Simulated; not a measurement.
Gas-phase electronic energies from the program, PBE0-D4/def2-TZVP geometries. CCSD(T)/CBS adds triple-zeta CCSD(T) − MP2 to the extrapolated MP2 energy (def2 sets, frozen cores). Functionals use def2-TZVPP. B3LYP here is the variant with VWN-RPA as its local correlation; programs differ in this. For As outer-core shells are correlated without core-valence functions, which leaves a few kJ/mol of doubt a bond. Scalar relativity is left out up to krypton. One conformer a species, not always the lowest.

Consider the substitution at a C–C bond: `FC(F)(Cl)C[SiH3]` + arsine → `[SiH3]C[AsH2]` + `FC(F)Cl`.

```json
{"level": "B3LYP-D4", "ΔE (kJ/mol)": "5.6"}
{"level": "ωB97X-V", "ΔE (kJ/mol)": "11.2"}
{"level": "B2PLYP", "ΔE (kJ/mol)": "4.3"}
{"level": "PBE", "ΔE (kJ/mol)": "4.4"}
{"level": "HF/def2-QZVPP", "ΔE (kJ/mol)": "5.7"}
{"level": "MP2/def2-QZVPP", "ΔE (kJ/mol)": "0.7"}
{"level": "HF/CBS(def2)", "ΔE (kJ/mol)": "5.6"}
{"level": "MP2/CBS(def2)", "ΔE (kJ/mol)": "1.2"}
```

What does CCSD(T)/CBS give? (Estimate.)

The program gave: +5.7 kJ/mol. The listed levels differ from it by -0.1, 5.5, -1.4, -1.3, 0.0, -5.0, -0.1, -4.5 kJ/mol.

Largest T1 diagnostic among the species: 0.011.

CCSD(T)/CBS has its own doubt, a few kJ/mol and more with outer-core shells, so smaller differences from it don't rank the levels.

Wall times of runs on species here (4 to 11 atoms): PBE0-D4/def2-TZVPP single point (4 runs), 0.35 to 5.5 s each on 2 to 4 threads; CCSD(T)/def2-QZVPP single point, 2.5 min on 2 threads. The processor was Arm Neoverse V1 (where recorded). Some hosts were shared with other jobs. The program was a development build.
